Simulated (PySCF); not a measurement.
Steps of a relaxation of [La(NCS)2]+

[La(NCS)2]+ (singlet). PySCF 2.14.0, RKS PBE0, La def2-SVP with ECP46, N def2-SVP, C def2-SVP, S def2-SVP; non-relativistic Hamiltonian with scalar-relativistic core potentials where named; density fitting; no spin-orbit coupling. Origin of the start: template. Columns: position (Å) and force (eV/Å). Energies are counted from the last step; some of the 17 steps are shown. Forces carry noise of the integration grid, about 0.01 to 0.03 eV/Å.

Run from Python with OMP_NUM_THREADS=2. Where DIIS fails, smearing, a level shift and second-order steps follow.
It took 3.1 min on 2 threads of Intel(R) Xeon(R) Processor, on a shared host, from the converged density of the start.

```xyz
7
step 0  E = 0.881 eV
La    0.0000    0.0000   -0.7856     0.00    0.00    1.76
N     2.2240    0.0000    0.2097    -3.93    0.00   -1.74
C     3.3102    0.0000    0.6958     3.40    0.00    1.64
S     4.7798    0.0000    1.3535    -1.70    0.00   -0.78
N    -2.2240    0.0000    0.2097     3.93    0.00   -1.74
C    -3.3102    0.0000    0.6958    -3.40    0.00    1.64
S    -4.7798    0.0000    1.3535     1.70    0.00   -0.78
```

```xyz
7
step 5  E = 0.044 eV
La    0.0000    0.0000   -1.0304     0.00    0.00    0.03
N     1.8732    0.0000    0.1746    -0.23    0.00   -0.08
C     2.9450    0.0000    0.7508     0.38    0.00    0.15
S     4.3415    0.0000    1.4560    -0.30    0.00   -0.09
N    -1.8732    0.0000    0.1746     0.23    0.00   -0.08
C    -2.9450    0.0000    0.7508    -0.38    0.00    0.15
S    -4.3415    0.0000    1.4560     0.30    0.00   -0.09
```

```xyz
7
step 11  E = 0.003 eV
La    0.0000    0.0000   -1.2904     0.00    0.00   -0.02
N     1.8014    0.0000   -0.0012     0.12    0.00    0.05
C     2.7504    0.0000    0.7660    -0.18    0.00   -0.06
S     3.9589    0.0000    1.7467     0.05    0.00    0.02
N    -1.8014    0.0000   -0.0012    -0.12    0.00    0.05
C    -2.7504    0.0000    0.7660     0.18    0.00   -0.06
S    -3.9589    0.0000    1.7467    -0.05    0.00    0.02
```

Q: Where does the relaxation end?

A: It converges at step 16 in C2v:
```xyz
7
step 16  E = 0
La    0.0000    0.0000   -1.3645
N     1.7817    0.0000   -0.0498
C     2.6783    0.0000    0.7762
S     3.8330    0.0000    1.8221
N    -1.7817    0.0000   -0.0498
C    -2.6783    0.0000    0.7762
S    -3.8330    0.0000    1.8221
```

Q: How did the contacts change?

A: 
```
     contact  start (Å)  end (Å)
La1–N2 (NCS)      2.437    2.214
La1–N5 (NCS)      2.437    2.214
```
